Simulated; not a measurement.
U II, 91 electrons, occupied as [Rn] 5f3 7s2 (the NIST ground configuration). Method: scalar-relativistic Kohn-Sham, r2SCAN, spin-polarised, spherical densities, finite nucleus; open shells are filled with parallel spins first (spin-orbit coupling, left out, can overturn this in heavy ions); meta-GGA in the generalised Kohn-Sham scheme; Fermi nuclear charge, rms radius 5.8571 fm; computed with a radial shooting solver on a logarithmic mesh with Libxc functionals.

Unscreened Slater integrals over Kohn-Sham orbitals (hartree). They are taken over the spin-up orbitals.

\begin{tabular}{lr}
integral & value \\ \hline
F0(7s,7s) & 0.24369 \\
F0(7s,5f) & 0.30371 \\
G3(7s,5f) & 0.022684 \\
F0(7s,6p) & 0.29627 \\
G1(7s,6p) & 0.029300 \\
F0(7s,6s) & 0.30317 \\
G0(7s,6s) & 0.012817 \\
F0(5f,5f) & 0.63696 \\
F2(5f,5f) & 0.31165 \\
F4(5f,5f) & 0.20123 \\
F6(5f,5f) & 0.14685 \\
F0(5f,6p) & 0.54629 \\
F2(5f,6p) & 0.25368 \\
G2(5f,6p) & 0.18394 \\
G4(5f,6p) & 0.13328 \\
F0(5f,6s) & 0.61811 \\
G3(5f,6s) & 0.20665 \\
F0(6p,6p) & 0.50085 \\
F2(6p,6p) & 0.27380 \\
F0(6p,6s) & 0.54540 \\
G1(6p,6s) & 0.34188 \\
F0(6s,6s) & 0.61057 \\
\end{tabular}

Derived for the open shells (J is the average intra-shell exchange parameter used in DFT+U). 5f: F4/F2 = 0.646, F6/F2 = 0.471, J = (286 F2 + 195 F4 + 250 F6)/6435 = 0.02565 hartree.

The calculation behind this took 0.24 s of wall time on one thread (processor not recorded).
